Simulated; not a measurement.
## Molecular dynamics of CH₂ClIO

Input file:

```yaml
crystal:
  periodic: [false, false, false]
  atoms:
    - { symbol: O, position_ang: [0.217649, 1.060602, -0.482245] }
    - { symbol: C, position_ang: [-0.284468, -0.012254, 0.146369] }
    - { symbol: Cl, position_ang: [0.515502, -0.351799, 1.706021] }
    - { symbol: I, position_ang: [-0.218494, -1.833447, -1.112001] }
    - { symbol: H, position_ang: [1.162627, 0.929223, -0.644223] }
    - { symbol: H, position_ang: [-1.350815, 0.143675, 0.339978] }
basis:
  gaussian: { orbitals: def2-SVP }
hamiltonian:
  xc: pbe0
md:
  timestep: 0.5
  n_steps: 300
  ensemble: nve_milne
  temperature: 700.0
  initial_velocities: maxwell_boltzmann
  seed: 857447
scf:
  lower_state_search: "off"
```

Run as:

```bash
$ dft run input.yaml --threads 1 --pin off --max-ram 2048MiB --backend cpu --events-out ev --progress --plain --runs-dir out
```

It starts from a relaxed structure.

Output, in part (step lines, the closing report, with atoms numbered from 0):

```
md step     0: t =     0.00 fs  T =   700.0 K  F+E_penalty+E_count = -23726.31844692 eV  E_kin = 0.361928 eV  conserved = -23725.95651892 eV  (14 SCF iters)
md step     1: t =     0.50 fs  T =   691.9 K  F+E_penalty+E_count = -23726.31419638 eV  E_kin = 0.357741 eV  conserved = -23725.95645493 eV  (22 SCF iters)
md step     2: t =     1.00 fs  T =   669.2 K  F+E_penalty+E_count = -23726.30250007 eV  E_kin = 0.345984 eV  conserved = -23725.95651637 eV  (22 SCF iters)
md step     3: t =     1.50 fs  T =   636.4 K  F+E_penalty+E_count = -23726.28557865 eV  E_kin = 0.329048 eV  conserved = -23725.95653105 eV  (22 SCF iters)
md step     4: t =     2.00 fs  T =   598.9 K  F+E_penalty+E_count = -23726.26616438 eV  E_kin = 0.309644 eV  conserved = -23725.95652074 eV  (22 SCF iters)
md step     5: t =     2.50 fs  T =   561.5 K  F+E_penalty+E_count = -23726.24682570 eV  E_kin = 0.290306 eV  conserved = -23725.95651985 eV  (22 SCF iters)
md step     6: t =     3.00 fs  T =   527.9 K  F+E_penalty+E_count = -23726.22946827 eV  E_kin = 0.272945 eV  conserved = -23725.95652377 eV  (22 SCF iters)
md step     7: t =     3.50 fs  T =   500.0 K  F+E_penalty+E_count = -23726.21503852 eV  E_kin = 0.258512 eV  conserved = -23725.95652604 eV  (22 SCF iters)
[... lines left out ...]
md step   297: t =   148.50 fs  T =   394.1 K  F+E_penalty+E_count = -23726.16029550 eV  E_kin = 0.203779 eV  conserved = -23725.95651606 eV  (22 SCF iters)
md step   298: t =   149.00 fs  T =   366.6 K  F+E_penalty+E_count = -23726.14607989 eV  E_kin = 0.189553 eV  conserved = -23725.95652678 eV  (22 SCF iters)
md step   299: t =   149.50 fs  T =   347.7 K  F+E_penalty+E_count = -23726.13629165 eV  E_kin = 0.179771 eV  conserved = -23725.95652047 eV  (21 SCF iters)
md step   300: t =   150.00 fs  T =   338.3 K  F+E_penalty+E_count = -23726.13143541 eV  E_kin = 0.174912 eV  conserved = -23725.95652340 eV  (22 SCF iters)
Total energy: -23726.13145550 eV, -871.9192488401 hartree
Atom 0 at     0.233132     1.109641    -0.455643 Å, force    -0.742322    -1.806827     1.104683 eV/Å
Atom 1 at    -0.273445    -0.026495     0.207185 Å, force    -0.252631     1.965236    -0.984876 eV/Å
Atom 2 at     0.536014    -0.291795     1.783330 Å, force    -0.349743    -0.111011    -0.668958 eV/Å
Atom 3 at    -0.227279    -1.856723    -1.144903 Å, force     0.086908     0.602836     0.627739 eV/Å
Atom 4 at     1.195345     1.098149    -0.380458 Å, force     0.141357    -0.098321    -0.089840 eV/Å
Atom 5 at    -1.376018     0.186202     0.352755 Å, force     1.116431    -0.551913     0.011253 eV/Å
Dipole moment:     0.100573     0.169474     0.083406 e Å
```

The steps, from the saved trajectory:

| time (fs) | T (K) | potential energy less start (eV) | conserved less start (meV/atom) |
| --- | --- | --- | --- |
| 0.0 | 700 | 0.000 | 0.00 |
| 5.0 | 441 | 0.134 | 0.00 |
| 10.0 | 402 | 0.154 | 0.00 |
| 15.0 | 353 | 0.179 | 0.00 |
| 20.0 | 122 | 0.299 | 0.00 |
| 25.0 | 281 | 0.217 | 0.00 |
| 30.0 | 358 | 0.177 | 0.00 |
| 35.0 | 266 | 0.225 | 0.00 |
| 40.0 | 453 | 0.128 | 0.00 |
| 45.0 | 270 | 0.222 | 0.00 |
| 50.0 | 179 | 0.269 | 0.00 |
| 55.0 | 236 | 0.240 | 0.00 |
| 60.0 | 214 | 0.251 | 0.00 |
| 65.0 | 401 | 0.154 | 0.00 |
| 70.0 | 505 | 0.101 | 0.00 |
| 75.0 | 505 | 0.101 | 0.00 |
| 80.0 | 496 | 0.105 | 0.00 |
| 85.0 | 296 | 0.209 | 0.00 |
| 90.0 | 330 | 0.191 | 0.00 |
| 95.0 | 264 | 0.225 | 0.00 |
| 100.0 | 289 | 0.213 | 0.00 |
| 105.0 | 505 | 0.101 | 0.00 |
| 110.0 | 421 | 0.144 | 0.00 |
| 115.0 | 465 | 0.121 | 0.00 |
| 120.0 | 372 | 0.170 | 0.00 |
| 125.0 | 136 | 0.292 | 0.00 |
| 130.0 | 242 | 0.237 | 0.00 |
| 135.0 | 253 | 0.231 | 0.00 |
| 140.0 | 303 | 0.205 | 0.00 |
| 145.0 | 520 | 0.093 | 0.00 |
| 150.0 | 338 | 0.187 | 0.00 |

The run went to its last step. The conserved energy stayed within 0.011 meV per atom of its start (net change -0.00067 meV per atom), so the integration is sound. The temperature averaged 0.49 of the 700 K drawn at the start: a run that starts near a minimum puts about half its kinetic energy into the potential. A run of 0.15 ps of so small a system gives no equilibrium averages.

The same pairs are bonded in the first frame and the last. Pairs count as bonded within 1.25 times the sum of covalent radii (0.12 Å more for H–H).

Last frame:

```xyz
6
Properties=species:S:1:pos:R:3
O 0.233 1.110 -0.456
C -0.273 -0.026 0.207
Cl 0.536 -0.292 1.783
I -0.227 -1.857 -1.145
H 1.195 1.098 -0.381
H -1.376 0.186 0.353
```

Time of the run: 11 min on 1 thread of Arm Neoverse V2, with other jobs on the host, peak memory 0.16 GiB.
